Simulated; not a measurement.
Reaction (redistribution): `N[SiH](O)C=S` + `B[CH](B)[AlH2]` → `O[SiH2]C=S` + `B[CH]([AlH2])BN`

Isolated molecules relaxed with PBE0-D4/def2-TZVP; ΔE leaves out vibrations. CCSD(T)/CBS is the MP2 limit (def2-TZVPP, def2-QZVPP) plus CCSD(T) − MP2 in def2-TZVPP, frozen cores. DFT in def2-TZVPP. B3LYP here is the variant with VWN-RPA as its local correlation; programs differ in this. One conformer a species, not always the lowest. Close contacts that the SMILES don't draw, and that count in the energies: H···Al 2.01 Å in `B[CH](B)[AlH2]`.

`N[SiH](O)C=S`:

Z-matrix (Å, degrees):
```
Si
O 1 1.644
C 1 1.883 2 102.2
N 1 1.704 2 111.6 3 -124.1
H 1 1.486 2 113.2 3 116.7
H 2 0.959 1 116.6 3 171.6
S 3 1.612 1 121.9 2 -155.5
H 3 1.094 1 119.2 2 25.9
H 4 1.008 1 120.5 2 68.3
H 4 1.007 1 118.6 2 -149.7
```

`B[CH](B)[AlH2]`:

Cartesian coordinates in Å:
```
B -1.091 -1.043 -0.073
C -0.704 0.388 -0.395
B 0.612 0.405 -1.111
Al 0.621 0.459 1.160
H -2.243 -1.365 -0.050
H -0.257 -1.882 0.126
H -1.485 1.105 -0.625
H 0.922 0.934 -2.132
H 1.564 -0.140 -0.510
H 0.854 -0.758 2.135
H 1.207 1.896 1.475
```

`O[SiH2]C=S`:

Z-matrix (Å, degrees):
```
Si
C 1 1.886
O 1 1.634 2 107.6
H 1 1.486 2 108.5 3 -120.9
H 1 1.486 2 108.4 3 120.9
S 2 1.614 1 120.1 3 -0.1
H 2 1.093 1 121.1 3 180.0
H 3 0.968 1 112.2 2 0.1
```

`B[CH]([AlH2])BN`:

```xyz
13

B    -0.692   -1.537   -0.773
C     0.017   -0.805    0.336
Al    1.454   -0.032   -0.853
B    -0.308    0.695    0.417
N    -0.841    1.436    1.460
H    -1.077   -0.941   -1.746
H    -0.874   -2.721   -0.728
H     0.288   -1.349    1.238
H     1.419   -0.111   -2.430
H     2.720    0.540   -0.087
H     0.016    1.382   -0.577
H    -0.969    2.432    1.425
H    -1.153    1.011    2.317
```

```
             level  ΔE (kJ/mol)
         r2SCAN-D4        -63.5
           ωB97X-V        -59.6
             B3LYP        -64.8
    MP2/def2-TZVPP        -57.9
SCS-MP2/def2-TZVPP        -56.9
   CCSD/def2-TZVPP        -57.1
    MP2/def2-QZVPP        -55.6
      HF/CBS(def2)        -52.4
```

**Question.** What does CCSD(T)/CBS give? (An estimate is asked.)

**Answer.** The program gave: -55.1 kJ/mol. The listed levels differ from it by -8.4, -4.5, -9.7, -2.8, -1.8, -2.0, -0.5, 2.7 kJ/mol.

Largest T1 diagnostic among the species: 0.015.

In def2-TZVPP, CCSD(T) changes the Hartree–Fock value by −4.7 kJ/mol (the triples alone add −1.3 kJ/mol) and MP2 changes it by −4.3 kJ/mol. From PBE to PBE0 (25 % exact exchange), in def2-TZVPP and without D4, ΔE moves by +4.3 kJ/mol.

CCSD(T)/CBS has its own doubt, a few kJ/mol and more with outer-core shells, so smaller differences from it don't rank the levels.

Wall times of runs on species here (8 to 13 atoms): PBE0-D4/def2-TZVPP single point (4 runs), 2.9 to 5.5 s each; r2SCAN-D4/def2-TZVPP single point (4 runs), 4.6 to 8 s each; wB97X-V/def2-TZVPP single point (4 runs), 7.5 to 12 s each; PBE0-D4/def2-TZVP relaxation (4 runs), 33 to 58 s each; PBE0-D4/def2-TZVP vibrational analysis (3 runs), 2.2 to 3 min each; CCSD(T)/def2-TZVPP single point (4 runs), 85 s to 7.7 min each. They ran on 2 to 4 threads of AMD EPYC 7R43 or Arm Neoverse V1. The hosts were shared, and the program was a development build.
